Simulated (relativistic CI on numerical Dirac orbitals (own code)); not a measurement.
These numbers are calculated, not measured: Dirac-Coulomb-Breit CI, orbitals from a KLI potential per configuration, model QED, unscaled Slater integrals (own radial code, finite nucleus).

Configuration list (outside the closed core [Ne]): 3s²3p⁶3d¹⁰, 3s²3p⁶3d⁹4s, 3s²3p⁶3d⁹4p, 3s²3p⁶3d⁹4d, 3s²3p⁵3d¹⁰4s, 3s²3p⁶3d⁹4f, 3s²3p⁶3d⁸4s², 3s²3p⁵3d¹⁰4p, 3s²3p⁶3d⁸4s4p, 3s²3p⁶3d⁸4s4d, 3s²3p⁵3d¹⁰4d, 3s²3p⁶3d⁹5s, 3s²3p⁶3d⁸4p², 3s²3p⁵3d⁹4s², 3s²3p⁵3d¹⁰4f, 3s²3p⁶3d⁹5p, 3s²3p⁶3d⁸4p4d, 3s3p⁶3d¹⁰4s, 3s²3p⁶3d⁹5d, 3s²3p⁵3d⁹4s4p, 3s²3p⁶3d⁹5f, 3s²3p⁶3d⁹5g, 3s²3p⁶3d⁸4d², 3s²3p⁵3d⁹4s4d, 3s²3p⁵3d⁹4p², 3s3p⁶3d¹⁰4p, 3s²3p⁴3d¹⁰4s², 3s²3p⁶3d⁹6s, 3s3p⁶3d⁹4s², 3s²3p⁵3d¹⁰5s, 3s²3p⁶3d⁹6p, 3s²3p⁵3d⁹4p4d, 3s²3p⁶3d⁹6d, 3s3p⁶3d¹⁰4d, 3s²3p⁴3d¹⁰4s4p, 3s²3p⁵3d¹⁰5p. Levels of other configurations are missing.

At this charge energies of transitions that change n are usually good to better than 1 %, and those within a shell (Δn = 0) to a few per cent.

Outline of the computed level scheme of Hs LXXXI. Lowest level of each configuration: 3s²3p⁶3d¹⁰ ¹S0 at 0.00 eV; 3s²3p⁶3d⁹4s ³D3 at 3718.17 eV; 3s²3p⁶3d⁹4p ³P°2 at 3911.91 eV; 3s²3p⁵3d¹⁰4s ³P°2 at 4774.04 eV; 3s²3p⁵3d¹⁰4p ³P1 at 4939.95 eV; 3s²3p⁶3d⁹4d ³G4 at 4976.91 eV; 3s²3p⁶3d⁹4f ³P°0 at 5379.56 eV.

Some strong electric-dipole decays among the lowest 45 levels: 3s²3p⁶3d⁹4p ¹P°1 → 3s²3p⁶3d¹⁰ ¹S0 (1.5e+14 s⁻¹); 3s²3p⁵3d¹⁰4s ¹P°1 → 3s²3p⁶3d¹⁰ ¹S0 (1.1e+14 s⁻¹); 3s²3p⁶3d⁹4p ³D°1 → 3s²3p⁶3d¹⁰ ¹S0 (6.9e+13 s⁻¹); 3s²3p⁶3d⁹4d ³P1 → 3s²3p⁶3d⁹4p ³P°2 (3.0e+13 s⁻¹); 3s²3p⁶3d⁹4d ³G3 → 3s²3p⁶3d⁹4p ³F°2 (2.0e+13 s⁻¹); 3s²3p⁶3d⁹4d ³G4 → 3s²3p⁶3d⁹4p ³F°3 (2.0e+13 s⁻¹); 3s²3p⁶3d⁹4p ³F°3 → 3s²3p⁶3d⁹4s ³D2 (1.7e+13 s⁻¹); 3s²3p⁶3d⁹4p ³F°4 → 3s²3p⁶3d⁹4s ³D3 (1.7e+13 s⁻¹).

LS names give the leading component of a level, which can be under half, so a name can repeat, a term be missing and a line seem to break the LS rules.

Run time: the run behind this took 3.8 s (wall time) on one thread (processor not recorded).
